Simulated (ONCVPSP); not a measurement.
## PBE ONCV dataset for berkelium (Bk), scalar-relativistic all-electron reference.

ONCVPSP 4.0.1 was run on this input:

```
# ATOM AND REFERENCE CONFIGURATION
# atsym  z   nc   nv     iexc    psfile
  Bk 97.00   13    5        4      upf
#
#   n    l    f
    1    0    2.00
    2    0    2.00
    2    1    6.00
    3    0    2.00
    3    1    6.00
    3    2   10.00
    4    0    2.00
    4    1    6.00
    4    2   10.00
    4    3   14.00
    5    0    2.00
    5    1    6.00
    5    2   10.00
    5    3    9.00
    6    0    2.00
    6    1    6.00
    6    2    1.00
    7    0    1.00
#
# PSEUDOPOTENTIAL AND OPTIMIZATION
# lmax
    3
#
#   l,   rc,      ep,       ncon, nbas, qcut
    0    2.05    0.00    4    7    5.10
    1    1.90    0.00    3    7    4.40
    2    3.40    0.00    4    9    3.90
    3    1.35    0.00    3    7   12.60
#
# LOCAL POTENTIAL
# lloc, lpopt,  rc(5),   dvloc0
    4    5    0.95    0.00
#
# VANDERBILT-KLEINMAN-BYLANDER PROJECTORs
# l, nproj, debl
    0    2    1.80
    1    2    2.80
    2    2    1.70
    3    2    2.10
#
# MODEL CORE CHARGE
# icmod, fcfact, rcfact
    1    0.55    0.00
#
# LOG DERIVATIVE ANALYSIS
# epsh1, epsh2, depsh
   -3.00    5.00    0.02
#
# OUTPUT GRID
# rlmax, drl
    6.00    0.01
#
# TEST CONFIGURATIONS
# ncnf
    4
# nvcnf
#   n    l    f
    5
    5    3    9.00
    6    0    2.00
    6    1    6.00
    6    2    0.00
    7    0    2.00
#
    5
    5    3    9.00
    6    0    2.00
    6    1    6.00
    6    2    0.00
    7    0    1.00
#
    5
    5    3    9.00
    6    0    2.00
    6    1    6.00
    6    2    0.00
    7    0    0.00
#
    5
    5    3    9.00
    6    0    2.00
    6    1    6.00
    6    2    0.00
    7    0    1.50
#
```

Command:

```bash
oncvpsp.x < Bk.dat > Bk.out
```

Resulting log (shortened: citation, most of the input echo, consistency checks and plot data are left out):

```
ONCVPSP  (Optimized Norm-Conservinng Vanderbilt PSeudopotential)
scalar-relativistic version 4.0.1

#   n    l    f        energy (Ha)
    1    0    2.00    -4.8645804E+03
    2    0    2.00    -9.2840305E+02
    2    1    6.00    -7.5478436E+02
    3    0    2.00    -2.3830874E+02
    3    1    6.00    -1.9076506E+02
    3    2   10.00    -1.5314817E+02
    4    0    2.00    -6.2544940E+01
    4    1    6.00    -4.7067113E+01
    4    2   10.00    -3.2751451E+01
    4    3   14.00    -1.8000322E+01
    5    0    2.00    -1.4167508E+01
    5    1    6.00    -9.2665050E+00
    5    2   10.00    -4.4531101E+00
    5    3    9.00    -1.2311786E-01
    6    0    2.00    -1.9914127E+00
    6    1    6.00    -8.6407584E-01
    6    2    1.00    -3.2204920E-02
    7    0    1.00    -1.4435114E-01

Reference configufation results
  iterations    35
  all-electron total energy (Ha)   -3.20773346D+04

Begin loop to  construct optimized pseudo wave functions
and semi-local pseudopoentials for all angular momenta

Calculating optimized projector #   1

 for l=   0

    Fraction of norm inside rc  0.941545
    Optimizing pswf for qcut=   5.11 a_B^-1,  ecut=  13.05 Ha
    Residual kinetic energy error=  1.37D-04 Ha

    Energy error per electron        Cutoff
         Ha          eV             Ha
         0.01000     0.27211        8.33
         0.00100     0.02721       11.01
         0.00010     0.00272       14.95
         0.00001     0.00027       30.35

Calculating optimized projector #   2

 for l=   0

    Fraction of norm inside rc  0.049578
    Optimizing pswf for qcut=   5.11 a_B^-1,  ecut=  13.05 Ha
    Residual kinetic energy error=  8.86D-05 Ha

    Energy error per electron        Cutoff
         Ha          eV             Ha
         0.01000     0.27211        6.17
         0.00100     0.02721       10.24
         0.00010     0.00272       13.14
         0.00001     0.00027       30.12

   Wellstate for l =  1  n =  8
     eigenvalue =   1.9359
     asymptotic potential =   2.4359
     half-point radius =  3.7774

Calculating optimized projector #   1

 for l=   1

    Fraction of norm inside rc  0.688802
    Optimizing pswf for qcut=   4.40 a_B^-1,  ecut=   9.68 Ha
    Residual kinetic energy error=  1.14D-03 Ha

    Energy error per electron        Cutoff
         Ha          eV             Ha
         0.01000     0.27211        4.21
         0.00100     0.02721       10.10
         0.00010     0.00272       45.95
         0.00001     0.00027       89.93

Calculating optimized projector #   2

 for l=   1

    Fraction of norm inside rc  0.089275
    Optimizing pswf for qcut=   4.40 a_B^-1,  ecut=   9.68 Ha
    Residual kinetic energy error=  3.23D-03 Ha

    Energy error per electron        Cutoff
         Ha          eV             Ha
         0.01000     0.27211        5.99
         0.00100     0.02721       14.10
         0.00010     0.00272       50.10
         0.00001     0.00027       62.30

   Wellstate for l =  2  n =  9
     eigenvalue =   1.6678
     asymptotic potential =   2.1678
     half-point radius =  6.5348

Calculating optimized projector #   1

 for l=   2

    Fraction of norm inside rc  0.464438
    Optimizing pswf for qcut=   3.90 a_B^-1,  ecut=   7.62 Ha
    Residual kinetic energy error=  1.95D-06 Ha

    Energy error per electron        Cutoff
         Ha          eV             Ha
         0.01000     0.27211        3.42
         0.00100     0.02721        4.84
         0.00010     0.00272        6.07
         0.00001     0.00027        7.09

Calculating optimized projector #   2

 for l=   2

    Fraction of norm inside rc  0.218336
    Optimizing pswf for qcut=   3.90 a_B^-1,  ecut=   7.62 Ha
    Residual kinetic energy error=  7.69D-05 Ha

    Energy error per electron        Cutoff
         Ha          eV             Ha
         0.01000     0.27211        4.91
         0.00100     0.02721        6.45
         0.00010     0.00272        7.53
         0.00001     0.00027       13.27

   Wellstate for l =  3  n =  7
     eigenvalue =   1.9769
     asymptotic potential =   2.4769
     half-point radius =  4.0587

Calculating optimized projector #   1

 for l=   3

    Fraction of norm inside rc  0.667199
    Optimizing pswf for qcut=  12.59 a_B^-1,  ecut=  79.28 Ha
    Residual kinetic energy error=  1.21D-06 Ha

    Energy error per electron        Cutoff
         Ha          eV             Ha
         0.01000     0.27211       50.00
         0.00100     0.02721       59.56
         0.00010     0.00272       66.98
         0.00001     0.00027       73.11

Calculating optimized projector #   2

 for l=   3

    Fraction of norm inside rc  0.057611
    Optimizing pswf for qcut=  12.59 a_B^-1,  ecut=  79.28 Ha
    Residual kinetic energy error=  4.97D-07 Ha

    Energy error per electron        Cutoff
         Ha          eV             Ha
         0.01000     0.27211       44.41
         0.00100     0.02721       56.18
         0.00010     0.00272       64.94
         0.00001     0.00027       71.96

Construct Vanderbilt / Kleinmman-Bylander projectors

B matrix Hermiticity error, ll=   0
   1   2    1.9266E-04

  Orthonormal projector coefficients  2.0312E+01  1.6070E+00

B matrix Hermiticity error, ll=   1
   1   2   -3.6090E-04

  Orthonormal projector coefficients  1.5601E+01  1.7305E+00

B matrix Hermiticity error, ll=   2
   1   2    5.4553E-05

  Orthonormal projector coefficients  1.3473E+01  1.2619E+00

B matrix Hermiticity error, ll=   3
   1   2   -3.6787E-04

  Orthonormal projector coefficients  1.1513E+01 -2.1771E+00

Model core correction analysis
  based on d2Exc/dn_idn_j

d2excae - all-electron derivatives

   -1.477930D-02   -1.466050D-02   -1.100571D-02   -2.681656D-03
   -1.695615D-03
   -1.465896D-02   -2.166274D-02   -1.682420D-02   -2.766240D-03
   -1.183077D-03
   -1.099736D-02   -1.682544D-02   -1.916513D-02   -6.168950D-03
   -2.842409D-03
   -2.770942D-03   -2.791065D-03   -6.398886D-03   -6.428787D-03
   -5.835051D-03
   -1.854072D-03   -1.222378D-03   -3.222507D-03   -6.137090D-03
   -6.912671D-03

d2excps - pseudofunction derivatives with no core correction

   -2.625057D-02   -2.264938D-02   -1.489969D-02   -2.923155D-03
   -2.256306D-03
   -2.264807D-02   -2.387742D-02   -1.767672D-02   -2.992755D-03
   -1.408048D-03
   -1.489148D-02   -1.767792D-02   -1.913167D-02   -6.255627D-03
   -2.961073D-03
   -3.012437D-03   -3.017587D-03   -6.485650D-03   -6.529829D-03
   -5.896225D-03
   -2.414780D-03   -1.447208D-03   -3.341301D-03   -6.198431D-03
   -6.934688D-03

rms 2nd derivative error    3.446363E-03

Polynomial model core charge

d2excps - pseudofunction derivatives with core correction

   -1.566759D-02   -1.542593D-02   -1.214562D-02   -2.818181D-03
   -1.710144D-03
   -1.542446D-02   -1.801290D-02   -1.542124D-02   -2.900363D-03
   -9.919322D-04
   -1.213730D-02   -1.542244D-02   -1.808885D-02   -6.201495D-03
   -2.818490D-03
   -2.907443D-03   -2.925182D-03   -6.431460D-03   -6.516196D-03
   -5.881440D-03
   -1.868560D-03   -1.031223D-03   -3.198646D-03   -6.183585D-03
   -6.890548D-03

rms 2nd derivative error    9.620532E-04

Pseudoatom total energy -111.531701

Diagnostic tests using Vanderbilt-Kleinman-Bylander pseudopotentials
  1 or more projectors used as specified by nproj input data

   l    rcore       rmatch      e in        delta e   norm test  slope test

   0   2.0579968   2.1204821  -1.9914127   0.0000013   1.0001792   1.0001732
   0   2.0579968   2.1204821  -0.1443511   0.0000020   1.0000334   1.0000278

   1   1.9040176   1.9618277  -0.8640758   0.0000870   1.0001455   1.0002887
   1   1.9040176   1.9618277   1.9359242   0.0000659   1.0003269   1.0003269

   2   3.4015361   3.5048141  -0.0322049   0.0000000   1.0000134   1.0000097
   2   3.4015361   3.5048141   1.6677951   0.0000064   1.0000667   1.0000667

   3   1.3538983   1.3950056  -0.1231179  -0.0000230   1.0002278   1.0001588
   3   1.3538983   1.3950056   1.9768821  -0.0000195   1.0005113   1.0005113

 Testing for bound ghosts
   n   l    E NL Schr. Eq   E Basis Diag.   E Cutoff

       0                      -14.811829     44.98  WARNING - GHOST(-)
   1   0       -1.991411       -1.991392     44.98
   2   0       -0.144349       -0.103322     44.98

       1                       -4.668424     61.37  WARNING - GHOST(-)
   2   1       -0.863989       -0.863922     61.37

   3   2       -0.032205       -0.029050     38.24

   4   3       -0.123141       -0.117528    161.52

 Testing for highly-localized positive-energy ghosts
       l    <radius>/rc     E Basis Diag.   E Cutoff

       0        0.970274        5.651654     44.98  WARNING - GHOST(+)

       2        0.476928        3.212784     38.24  WARNING - GHOST(+)

Test configuration 0

   n   l     f        eae           eps        diff
   1   0  2.0000-4864.58035953
   2   0  2.0000 -928.40304672
   2   1  6.0000 -754.78435551
   3   0  2.0000 -238.30873977
   3   1  6.0000 -190.76505767
   3   2 10.0000 -153.14817368
   4   0  2.0000  -62.54494000
   4   1  6.0000  -47.06711284
   4   2 10.0000  -32.75145066
   4   3 14.0000  -18.00032224
   5   0  2.0000  -14.16750784
   5   1  6.0000   -9.26650496
   5   2 10.0000   -4.45311012
   5   3  9.0000   -0.12311786   -0.12314090   -2.30D-05
   6   0  2.0000   -1.99141271   -1.99141144    1.28D-06
   6   1  6.0000   -0.86407584   -0.86398888    8.70D-05
   6   2  1.0000   -0.03220492   -0.03220489    2.91D-08
   7   0  1.0000   -0.14435114   -0.14434917    1.97D-06

    Total energies and differences
      AE_ref= -3.20773346D+04  AE_tst= -3.20773346D+04  dif=  0.00D+00
      PS_ref= -1.11531701D+02  PS_tst= -1.11531701D+02  dif= -7.25D-13
      PSP excitation error=  7.25D-13

Test configuration 1

   n   l     f        eae           eps        diff
   1   0  2.0000-4864.58584442
   2   0  2.0000 -928.40977133
   2   1  6.0000 -754.79109280
   3   0  2.0000 -238.31510561
   3   1  6.0000 -190.77141757
   3   2 10.0000 -153.15464491
   4   0  2.0000  -62.55132195
   4   1  6.0000  -47.07353078
   4   2 10.0000  -32.75790856
   4   3 14.0000  -18.00672902
   5   0  2.0000  -14.17424975
   5   1  6.0000   -9.27347793
   5   2 10.0000   -4.46069164
   5   3  9.0000   -0.13144074   -0.13067590    7.65D-04
   6   0  2.0000   -2.00122181   -2.00039131    8.30D-04
   6   1  6.0000   -0.87225414   -0.87237364   -1.19D-04
   7   0  2.0000   -0.14471630   -0.14472706   -1.08D-05

    Total energies and differences
      AE_ref= -3.20773346D+04  AE_tst= -3.20774464D+04  dif= -1.12D-01
      PS_ref= -1.11531701D+02  PS_tst= -1.11643601D+02  dif= -1.12D-01
      PSP excitation error=  4.03D-05

Test configuration 2

   n   l     f        eae           eps        diff
   1   0  2.0000-4864.82553580
   2   0  2.0000 -928.64849534
   2   1  6.0000 -755.02983899
   3   0  2.0000 -238.55297751
   3   1  6.0000 -191.00928573
   3   2 10.0000 -153.39253749
   4   0  2.0000  -62.78932500
   4   1  6.0000  -47.31155347
   4   2 10.0000  -32.99592215
   4   3 14.0000  -18.24465272
   5   0  2.0000  -14.41235952
   5   1  6.0000   -9.51180333
   5   2 10.0000   -4.69942505
   5   3  9.0000   -0.37084121   -0.37009612    7.45D-04
   6   0  2.0000   -2.24254103   -2.24143510    1.11D-03
   6   1  6.0000   -1.11325092   -1.11314398    1.07D-04
   7   0  1.0000   -0.33977471   -0.33973923    3.55D-05

    Total energies and differences
      AE_ref= -3.20773346D+04  AE_tst= -3.20772066D+04  dif=  1.28D-01
      PS_ref= -1.11531701D+02  PS_tst= -1.11403629D+02  dif=  1.28D-01
      PSP excitation error= -1.38D-04

Test configuration 3

psatom: WARNING lschvkbb convergence error n,l,iter=   3   2   3
ea(ii),et,emin,emax -3.220489E-02 -3.542538E-02 -3.542538E-02 -3.542538E-02
run_config: WARNING for fully non-local PS atom, stg. 1
 WARNING no output for configuration 4

Test configuration 4

   n   l     f        eae           eps        diff
   1   0  2.0000-4864.70027963
   2   0  2.0000 -928.52379098
   2   1  6.0000 -754.90512296
   3   0  2.0000 -238.42875354
   3   1  6.0000 -190.88506411
   3   2 10.0000 -153.26830211
   4   0  2.0000  -62.66502960
   4   1  6.0000  -47.18724779
   4   2 10.0000  -32.87162202
   4   3 14.0000  -18.12040296
   5   0  2.0000  -14.28801303
   5   1  6.0000   -9.38734041
   5   2 10.0000   -4.57474310
   5   3  9.0000   -0.24587314   -0.24511051    7.63D-04
   6   0  2.0000   -2.11649888   -2.11553860    9.60D-04
   6   1  6.0000   -0.98755015   -0.98757119   -2.10D-05
   7   0  1.5000   -0.23885985   -0.23885097    8.87D-06

    Total energies and differences
      AE_ref= -3.20773346D+04  AE_tst= -3.20773509D+04  dif= -1.63D-02
      PS_ref= -1.11531701D+02  PS_tst= -1.11548012D+02  dif= -1.63D-02
      PSP excitation error= -3.30D-05
```

Note: ghosts flagged at negative energy: s at -403.1 eV, p at -127.0 eV; GHOST(+) flagged for d at 87.4 eV, s at 153.8 eV. A true bound ghost makes a file unfit for plane-wave use.

The run took about 6 s on one core of a shared server CPU.
